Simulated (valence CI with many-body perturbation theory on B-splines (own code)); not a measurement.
The numbers below are computed, except where a source is named.
## From CI to CI+MBPT in Th IX

Level of theory: relativistic CI+MBPT: four valence electrons over a frozen Dirac-Fock core [Xe] 4f14 5d10, radial functions for each j: 8 s, 8 p, 9 d, 9 f, 6 g, 3 h, 2 i, with the one-electron correlation potential Σ1 (screened to all orders), the two-electron term Σ2, the three-electron term Σ3, Breit, model QED; selected single and double excitations, second order for the rest, scaled by the run's own slope (own B-spline code, finite nucleus).

No measured spectrum was set against this ion. As an estimate, levels hold to about 250 cm⁻¹ or 0.2 % of their energy and the worst to 1 %, as in measured heavy ions of charge 2 to 7; those with d or f electrons hold less well. Core correlation moves these levels by up to 16000 cm⁻¹, and in measured spectra 5 to 20 % of such shifts remained as error; rates that hang on mixing are uncertain with them.

Each rung adds one term. CI alone is the Dirac-Coulomb CI over the frozen core; QED comes last and gives the full result, which names the levels. Energies are above (6s^2 6p1/2^2) J=0 on the same rung, in cm⁻¹. A blank means that the level has no clear partner on that rung.

Levels are named by their leading jj configuration (3d3/2^4 stands for four electrons in 3d with j = 3/2), which in mixed levels can hold well under half, so a name can repeat and another be missing.

| Level | CI alone | Σ1 | Σ2 | Σ3 | Breit | QED | Full |
| --- | --- | --- | --- | --- | --- | --- | --- |
| (6s^2 6p1/2 6p3/2) J=1 | 70958 | +2467 | +1116 | +226 | -863 | +51 | 73955 |
| (6s^2 6p1/2 6p3/2) J=2 | 78004 | +2537 | +635 | +389 | -878 | +49 | 80736 |
| (6s^2 6p3/2^2) J=2 | 154773 | +4964 | +1435 | +499 | -1744 | +94 | 160021 |
| (5f5/2 6s^2 6p1/2) J=3 | 185063 | +1450 | -8983 | -40 | -1926 | -250 | 175315 |
| (6s^2 6p3/2^2) J=0 | 174141 | +5193 | +658 | +167 | -1731 | +91 | 178518 |
| (5f7/2 6s^2 6p1/2) J=3 | 194412 | +2319 | -9322 | +24 | -2119 | -224 | 185089 |
| (5f5/2 6s^2 6p1/2) J=2 | 195830 | +1620 | -9067 | -434 | -1943 | -224 | 185783 |
| (5f7/2 6s^2 6p1/2) J=4 | 196553 | +2353 | -8595 | -408 | -2146 | -210 | 187548 |
| (6s 6p1/2^2 6p3/2) J=2 | 211372 | +4423 | +4887 | +184 | -389 | -953 | 219522 |
| (6s 6p1/2^2 6p3/2) J=1 | 237786 | +4922 | +637 | +133 | -428 | -917 | 242133 |
| (5f5/2 6s^2 6p3/2) J=3 | 262342 | +4019 | -7693 | +322 | -2796 | -208 | 255985 |
| (5f5/2 6s^2 6p3/2) J=4 | 266765 | +4445 | -7621 | +70 | -2889 | -183 | 260588 |
| (5f5/2 6s^2 6p3/2) J=2 | 270796 | +4031 | -8377 | -82 | -2789 | -199 | 263380 |
| (5f7/2 6s^2 6p3/2) J=5 | 270889 | +4914 | -7549 | -261 | -2978 | -178 | 264836 |
| (5f7/2 6s^2 6p3/2) J=3 | 272169 | +4801 | -8095 | +123 | -2969 | -184 | 265846 |
| (5f5/2 6s^2 6p3/2) J=1 | 275383 | +4106 | -8888 | -195 | -2782 | -213 | 267411 |
| (5f7/2 6s^2 6p3/2) J=4 | 279660 | +4477 | -7670 | -642 | -2918 | -192 | 272716 |
| (5f7/2 6s^2 6p3/2) J=2 | 287000 | +4969 | -8290 | -823 | -2988 | -173 | 279694 |
| (6s^2 6p1/2 6d3/2) J=2 | 273270 |  |  | +674 | -1191 | -439 | 284793 |

The middle columns are the shifts that each term adds.

Problem. How does the ionisation energy move along the ladder, and which term matters most?

Solution. CI alone 117.72, + Σ1 119.70, + Σ2 119.34, + Σ3 119.33, + Breit 119.17, + QED 119.17 eV. The largest step is Σ1, 1.98 eV. NIST lists 118 ± 2.2 eV (theoretical).

Timing: the calculation behind this took 7.9 min of wall time on one thread of Intel Xeon at 2.3 GHz. The host was shared with other jobs.
